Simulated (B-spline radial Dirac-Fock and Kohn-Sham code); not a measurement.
**EELS cross sections of the Nb M4 (3d3/2) edge**

System: atomic niobium, configuration [Kr] 4d4 5s1. Level of theory: the first Born approximation with generalised oscillator strengths from a Dirac-Hartree-Slater potential (longitudinal and transverse terms; continuum final states only, so no white lines or fine structure); a radial finite-basis atomic code. The edge is taken at 205.0 eV (tabulated value).

Input of the calculation (task.json; shells as n, l, electrons):

```json
{"items": [{
  "Z": 41,
  "q": 0,
  "cfg": [[1, 0, 2], [2, 0, 2], [2, 1, 6], [3, 0, 2], [3, 1, 6], [3, 2, 10], [4, 0, 2], [4, 1, 6], [4, 2, 4], [5, 0, 1]],
  "A": 93,
  "rrms": 4.324,
  "do": "eels",
  "beams": [[60, 5], [80, 20], [80, 50], [80, 100], [100, 5], [100, 10], [100, 50], [120, 5], [120, 10], [120, 50], [200, 50], [300, 5], [300, 20], [300, 50]],
  "edges": {"M4": 205.0}
}]}
```

Run with: `python xray2_run.py task.json out`

Edge shape dσ/dE in barn per eV:

| E − edge (eV) | 60 kV, 5 mrad | 300 kV, 5 mrad | 300 kV, 20 mrad |
| --- | --- | --- | --- |
| 1 | 13.3 | 11.1 | 21.4 |
| 3 | 13.5 | 11.3 | 21.7 |
| 6 | 14.8 | 12.4 | 23.0 |
| 10 | 20.2 | 16.9 | 28.6 |
| 15 | 36.1 | 29.8 | 45.0 |
| 20 | 59.6 | 49.4 | 70.1 |
| 30 | 101 | 84.9 | 116 |
| 40 | 123 | 106 | 144 |
| 50 | 131 | 115 | 158 |
| 65 | 126 | 115 | 160 |
| 80 | 115 | 107 | 152 |
| 100 | 98.1 | 95.7 | 139 |
| 125 | 78.5 | 80.5 | 120 |
| 150 | 61.7 | 66.5 | 103 |
| 200 | 38.2 | 45.3 | 73.8 |
| 250 | 23.8 | 30.8 | 53.0 |
| 300 | 15.2 | 21.3 | 38.6 |

For the first setting the maximum lies 50 eV above the edge, a delayed edge: the centrifugal barrier keeps slow electrons of high angular momentum away from the core. The intensity 300 eV above the edge is 12 % of the maximum.
